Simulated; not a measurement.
**Ligand exchange: AuCl + GeH2(CH3)(SH) → AuSH + GeH2(CH3)Cl**

Species: AuCl (gold monochloride), singlet; GeH2(CH3)(SH), singlet; AuSH `[SH][Au]`, singlet; GeH2(CH3)Cl, singlet. The partners trade Cl for SH: Au–Cl and Ge–SH bonds give way to Au–SH and Ge–Cl.

Shapes, held fixed at every level: PBE0-D4/def2-TZVP. Flexible molecules stand in one conformer, not always the lowest. Programs: an electronic-structure code. The zero-point and thermal change to 298 K, harmonic and unscaled (PBE0-D4/def2-TZVP), is -1.0 kJ/mol.

```
              level                    kind  ΔH(298 K) (kJ/mol)  less CCSD(T)/def2-TZVPP core time (sum over the molecules)
        HF/def2-SVP            Hartree–Fock               -28.9                    +26.5                                  –
      HF/def2-TZVPP            Hartree–Fock               -31.1                    +24.3                                  –
   SPW92/def2-TZVPP                     LDA               -64.7                     -9.3                              7.8 s
  PBE-D4/def2-TZVPP                     GGA               -58.0                     -2.6                               15 s
BHLYP-D4/def2-TZVPP           global hybrid               -46.4                     +9.0                               18 s
 wB97X-V/def2-TZVPP  range-separated hybrid               -44.8                    +10.6                               43 s
 CCSD(T)/def2-TZVPP   coupled cluster or CI               -55.4                      0.0                            3.3 min
```

The highest level, CCSD(T)/def2-TZVPP, gives ΔH(298 K) = -55.4 kJ/mol; the levels span -64.7 to -28.9. The column of differences is taken from that level and isn't an error. No measured value is set beside it here. For atoms past krypton def2 sets carry core potentials with scalar relativity. Relativity is left out for Ge. Outer-core shells of Au, Ge are correlated, in sets that cover them unevenly. Core time is wall time times threads, on shared x86 and Arm servers, and rough.

Cost: 28 timed runs behind this (inputs of 2 to 9 atoms) needed 0.51 s to 1.7 min of wall time each (median 2.9 s), on 2 threads of AMD EPYC 7R13 (where recorded), plus one NVIDIA H100 GPU for one of the runs. For example: PBE-D4/def2-TZVPP single point (4 runs), 0.86 to 2.7 s each on 2 threads; CCSD(T)/def2-SVP single point (4 runs), 1 to 3.8 s each on 2 threads; wB97X-V/def2-TZVPP single point (4 runs), 2.1 to 9 s each on 2 threads; PBE0-D4/def2-TZVP vibrational analysis (4 runs), 8.5 s to 1.7 min each on 2 threads. This isn't a like-for-like benchmark. Some hosts and some GPUs were shared, so the times are rough. The program was a development build.
